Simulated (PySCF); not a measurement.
ClPb (SMILES [Cl][Pb+]), charge +1, singlet, geometry from GFN2-xTB (such geometries of metal compounds can be far from the true shape) (core potentials on Pb).

Input for PySCF:
```python
from pyscf import gto, scf, dft

mol = gto.M(
    atom='''
Pb   -0.00000000   -0.00000000   -0.40772011
Cl    0.00000000    0.00000000    1.96664995
''',
    basis='def2-sv(p)',
    ecp={'Pb': 'def2-sv(p)'},
    charge=1,
    verbose=4,
)

mf = dft.RKS(mol)
mf.xc = 'pbe'
mf.kernel()
mf.analyze()
```

What does this run give for the number of basis functions, total energy?


```json
{
  "number_of_basis_functions": "44",
  "total_energy": "-652.553780 Ha"
}
```
